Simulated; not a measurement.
Problem. The tennessine ion Ts6+ is in [Rn] 5f14 6d10 7s1. All-electron calculation, scalar-relativistic Kohn-Sham, r2SCAN, spin-polarised, spherical densities, finite nucleus; meta-GGA in the generalised Kohn-Sham scheme; Fermi nuclear charge, rms radius of each element as measured or else 0.836 A^(1/3) + 0.57 fm. Program: a radial shooting solver on a logarithmic mesh with Libxc functionals. Open shells are filled with parallel spins first. One electron is removed from 6d, 5f, 6p, 7s in turn, with full relaxation. Which removal costs least, and what does each cost?

Solution. 7s 91.061 eV; 6d 102.65 eV; 6p 178.72 eV; 5f 220.19 eV. The 7s electron leaves first.

Cost: 5 timed runs behind this took 0.67 to 0.7 s of wall time each (median 0.69 s), on one thread (processor not recorded).
